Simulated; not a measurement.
C2H7ClGe (`C[CH2][GeH2][Cl]`), relaxed with RKS PBE0-D4/def2-TZVP from a PBE-D4/def2-SVP geometry. The force threshold is 0.005 eV/Å; the program also tests the step.

The species carries charge 0 and has multiplicity 1.

Start:

```xyz
11

C     0.618   -1.283    0.269
C    -0.505   -0.276    0.536
Ge   -0.423    1.300   -0.637
Cl    1.500    2.284   -0.252
H     0.577   -1.675   -0.769
H     0.555   -2.153    0.954
H     1.613   -0.814    0.406
H    -1.509   -0.731    0.389
H    -0.475    0.099    1.580
H    -0.420    0.907   -2.140
H    -1.531    2.342   -0.334
```

```tsv
step	energy (eV)	largest force (eV/Å)	largest move (Å)
1	-71217.8307	0.466	0.000
2	-71217.8656	0.139	0.034
3	-71217.8683	0.026	0.015
4	-71217.8685	0.005	0.004
5	-71217.8685	0.002	0.002
```

End:

```xyz
11

C     0.615   -1.274    0.268
C    -0.502   -0.275    0.531
Ge   -0.422    1.287   -0.632
Cl    1.476    2.267   -0.262
H     0.574   -1.663   -0.753
H     0.547   -2.128    0.947
H     1.596   -0.816    0.408
H    -1.486   -0.732    0.385
H    -0.472    0.090    1.561
H    -0.417    0.913   -2.124
H    -1.509    2.330   -0.328
```

Hardware: 4 threads of a server CPU on a shared host. Wall time 18 s, peak host memory 0.52 GiB.
